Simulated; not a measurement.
C2H7FOSi (SMILES C[Si@H](O)CF) moved off its minimum; all values from the program, cores frozen in correlated methods.
(charge 0, multiplicity 1)
```xyz
12

C      2.05623    -0.36091    -0.55190
Si     0.27431     0.14263    -0.46680
O      0.20944     1.64717    -0.00078
C     -0.72317    -0.99034     0.69500
F     -1.98947    -0.52666     0.80682
H      2.44999    -0.28642     0.41653
H      2.14219    -1.42869    -0.87678
H      2.60297     0.27402    -1.25770
H     -0.39766    -0.02504    -1.79829
H     -0.67385     2.00202     0.24872
H     -0.82979    -2.00903     0.35604
H     -0.28727    -1.01327     1.65047
```

| level | largest force (eV/Å) | on atom | rms difference from CCSD(T)/aug-cc-pV(T+d)Z (eV/Å) | dipole (D) |
|---|---|---|---|---|
| HF/def2-TZVPP | 3.91 | O3 | 0.383 | 1.13 |
| PBE/def2-TZVPP | 3.62 | O3 | 0.141 | 0.98 |
| r2SCAN/def2-TZVPP | 3.43 | O3 | 0.064 | 1.02 |
| B3LYP/def2-TZVPP | 3.53 | O3 | 0.043 | 1.02 |
| wB97M-V/def2-TZVPP | 3.53 | O3 | 0.062 | 1.02 |
| MP2/aug-cc-pV(T+d)Z | 3.58 | O3 | 0.051 | 1.05 |
| CCSD(T)/aug-cc-pV(T+d)Z | 3.58 | O3 | 0.000 | 1.05 |

The differences count from one level among others, with limits of its own. Forces at CCSD(T)/aug-cc-pV(T+d)Z (eV/Å):

| atom | Fx | Fy | Fz |
|---|---|---|---|
| C1 | -0.663 | -0.927 | -1.583 |
| Si2 | -0.337 | -2.891 | -1.617 |
| O3 | -1.283 | 3.052 | 1.353 |
| C4 | 1.188 | -0.328 | -1.308 |
| F5 | -2.155 | 1.151 | 0.277 |
| H6 | 0.943 | 0.198 | 1.458 |
| H7 | -0.031 | 0.770 | 0.139 |
| H8 | 0.035 | -0.106 | 0.177 |
| H9 | 0.128 | 0.055 | 0.116 |
| H10 | 1.078 | -0.307 | -0.305 |
| H11 | 0.429 | -0.577 | -0.342 |
| H12 | 0.670 | -0.091 | 1.634 |
